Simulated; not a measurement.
CH$_{8}$InNO$_{3}$ (`C[NH2+][In-]([OH])([OH])[OH]`) from Hartree–Fock to CCSD(T)

Cartesian coordinates in Å:
```
C -0.347 -0.511 1.878
N 0.442 0.371 1.009
In 0.048 0.138 -1.240
O -1.687 -0.858 -1.142
O -0.020 2.109 -1.601
O 1.727 -0.868 -1.661
H -0.190 -0.297 2.938
H -0.069 -1.546 1.679
H -1.402 -0.404 1.631
H 1.436 0.215 1.142
H 0.263 1.349 1.212
H -2.402 -0.370 -1.554
H 0.648 2.392 -2.229
H 1.553 -1.720 -2.064
```

The species carries charge 0 and has multiplicity 1. Correlated methods include outer-core shells of In, which these sets cover unevenly. In takes the def2 core potential. The geometry is a stationary point of PBE0-D4/def2-TZVP. It is one conformer, not always the lowest. Frozen core, restricted reference.

```json
{"basis": "def2-SVP", "HF (Eh)": "-510.57203", "MP2 corr.": "?", "CCSD corr.": "-1.03609", "(T)": "?", "CCSD(T) total": "?"}
{"basis": "def2-TZVPP", "HF (Eh)": "-510.98774", "MP2 corr.": "?", "CCSD corr.": "–", "(T)": "–", "CCSD(T) total": "–"}
{"basis": "def2-QZVPP", "HF (Eh)": "-511.00564", "MP2 corr.": "?", "CCSD corr.": "–", "(T)": "–", "CCSD(T) total": "–"}
```

Q: Fill in the withheld values. (An estimate is asked.)

A: The calculation gave: def2-SVP MP2 corr.: -0.99410; def2-SVP (T): -0.02472; def2-SVP CCSD(T) total: -511.63284; def2-TZVPP MP2 corr.: -1.43229; def2-QZVPP MP2 corr.: -1.71189.

Wall times of runs on this molecule (14 atoms): PBE0-D4/def2-SVP single point, 2.2 s; PBE0-D4/def2-TZVPP single point, 6.5 s; PBE0-D4/def2-QZVPP single point, 22 s; CCSD(T)/def2-SVP single point, 41 s; PBE0-D4/def2-TZVP relaxation, 4.9 min; PBE0-D4/def2-TZVP vibrational analysis, 7.3 min. They ran on 4 threads of Arm Neoverse V1. The hosts were shared, and the program was a development build.
